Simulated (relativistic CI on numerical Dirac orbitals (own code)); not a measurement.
Slater and spin-orbit integrals, Fm XLII

Method of calculation: Dirac-Coulomb-Breit CI, KLI orbitals optimised for each configuration, a model potential for QED, unscaled Slater integrals (own radial code, finite nucleus).

Slater integrals F^k, G^k are unscaled and averaged over j, outside the closed core [Ar] 3d10; ζ comes from projecting the Hamiltonian with its Breit term on Σ l·s of the shell.

- 4s²4p⁶4d¹⁰4f¹³: ζ(4f) = 44702 cm⁻¹; <r>(4f) = 0.2884, <r^2>(4f) = 0.09527 (bohr units).
- 4s²4p⁶4d⁹4f¹⁴: ζ(4d) = 226820 cm⁻¹; <r>(4d) = 0.3044, <r^2>(4d) = 0.1063 (bohr units).
- 4s²4p⁶4d¹⁰4f¹²5s: F^2(4f,4f) = 366410, F^4(4f,4f) = 239030, F^6(4f,4f) = 174860, ζ(4f) = 45370, G^3(4f,5s) = 52035 cm⁻¹; <r>(4f) = 0.2868, <r^2>(4f) = 0.09417, <r>(5s) = 0.5093, <r^2>(5s) = 0.2896 (bohr units).

Averages of the first 10 configurations, taken without configuration mixing, which lowers the lowest level and can move excited configurations by several eV; other configurations of the list can lie among them:

| Configuration | Parity | States | Average energy above the lowest level (eV) |
| --- | --- | --- | --- |
| 4s²4p⁶4d¹⁰4f¹³ | odd | 14 | 8.4 |
| 4s²4p⁶4d⁹4f¹⁴ | even | 10 | 451.9 |
| 4s²4p⁶4d¹⁰4f¹²5s | even | 182 | 298.7 |
| 4s²4p⁶4d¹⁰4f¹¹5s² | odd | 364 | 603.9 |
| 4s²4p⁶4d¹⁰4f¹²5p | odd | 546 | 476.3 |
| 4s²4p⁵4d¹⁰4f¹⁴ | odd | 6 | 932.7 |
| 4s²4p⁶4d¹⁰4f¹¹5s5p | even | 4368 | 777.5 |
| 4s²4p⁶4d¹⁰4f¹²5d | even | 910 | 670.1 |
| 4s²4p⁶4d¹⁰4f¹¹5p² | odd | 5460 | 959.5 |
| 4s²4p⁶4d¹⁰4f¹¹5s5d | odd | 7280 | 974.8 |

Run time: the calculation behind this took 3.1 s (wall time) on one thread (processor not recorded).
